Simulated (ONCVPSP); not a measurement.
**Pseudopotential generation for palladium (Pd): ONCV, LDA (Perdew-Zunger), scalar-relativistic.**

palladium (Pd), optimised norm-conserving Vanderbilt (ONCV), made with ONCVPSP 4.0.1 (LDA (Perdew-Zunger), scalar-relativistic). Core [Ar] 3d10, reference 4s2 4p6 4d10. Waves: 4s: rc 1.20 bohr, ncon 5, nbas 8, qcut 9 1/bohr, 2 projectors, debl 0.4 Ha; 4p: rc 1.30 bohr, ncon 3, nbas 6, qcut 10.7 1/bohr, 3 projectors, debl 3.5 Ha; 4d: rc 2.10 bohr, ncon 4, nbas 9, qcut 6.4 1/bohr, 2 projectors, debl 2.2 Ha; f scattering state at 0.2 Ha: rc 1.95 bohr, ncon 4, nbas 7, qcut 6.4 1/bohr, 2 projectors, debl 0.9 Ha. Local part: polynomial inside 0.95 bohr (lpopt 5, dvloc0 6 Ha). Core correction: Teter function, fcfact 4.5, rcfact 1.25.

Does this generation succeed?

No. ONCVPSP 4.0.1 stopped with "ERROR pspot: first pseudo wave function has node, program will stop": the optimised pseudo-wave of the first projector has a node, so the radial equation cannot be inverted for a potential. It happened in the s channel.

The ONCVPSP run behind this lasted 0.24 s of wall time on one thread (processor not recorded).
